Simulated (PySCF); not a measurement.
Species: C₅H₈O₂S.
Cartesian coordinates in Å at the GFN2-xTB level; atoms count from 1:
```
atom  x, y, z in Å
C1     3.107   -0.948    0.767
C2     2.267   -0.216    0.041
C3     0.843   -0.460    0.006
C4    -0.035    0.230   -0.711
S5    -1.763   -0.212   -0.642
C6    -2.503    1.158    0.297
O7    -1.906   -1.418    0.129
O8    -2.302   -0.188   -1.975
H9     4.165   -0.756    0.780
H10    2.757   -1.770    1.370
H11    2.631    0.603   -0.565
H12    0.461   -1.274    0.610
H13    0.200    1.042   -1.376
H14   -2.015    1.199    1.262
H15   -3.559    0.948    0.413
H16   -2.357    2.072   -0.263
```

The calculation used TDDFT CAM-B3LYP/def2-SVPD, vertical, gas phase, core orbitals frozen in the response (PySCF).

Transition dipole moments from the ground state, in atomic units and in the frame of the coordinates above (overall signs are arbitrary), for the states with f of 0.002 or more among the lowest 8:

| state | E (hartree) | μx | μy | μz |
| --- | --- | --- | --- | --- |
| S1 | 0.2096 | -2.037 | 0.610 | -0.774 |
| S2 | 0.2188 | 0.843 | -0.367 | 0.238 |
| S3 | 0.2390 | -0.335 | 0.216 | -0.234 |
| S5 | 0.2659 | 0.001 | -0.011 | -0.133 |
| S7 | 0.2751 | 0.095 | -0.012 | 0.052 |
| S8 | 0.2791 | 0.196 | -0.145 | 0.218 |

**Question.** Work out the oscillator strengths.

**Answer.** f = (2/3) ΔE |μ|² with ΔE in hartree (27.2114 eV).

```tsv
state	|μ|² (au)	|μ| (D)	f
S1	5.122	5.75	0.716
S2	0.902	2.41	0.132
S3	0.214	1.18	0.034
S5	0.018	0.34	0.003
S7	0.012	0.28	0.002
S8	0.107	0.83	0.020
```

**Question.** What angle do the transition dipoles of S1 and S3 make?

**Answer.** |cos θ| = |μa·μb| / (|μa| |μb|) = 0.95, so θ ≈ 18° (taken between 0 and 90°, since the signs are arbitrary).

**Question.** What peak molar absorption coefficient would the strongest computed level give as a lone Gaussian band 0.3 eV wide at half height?

**Answer.** ε(max) = 2.175×10⁸ f / FWHM, with the width in cm⁻¹. S1: 2.175×10⁸ × 0.7158 / 2420 ≈ 64000 L mol⁻¹ cm⁻¹.

One conformer stands for the species.

The TDDFT CAM-B3LYP/def2-SVPD run behind this (16 atoms in its input) took 2.1 min of wall time on one thread (processor not recorded).
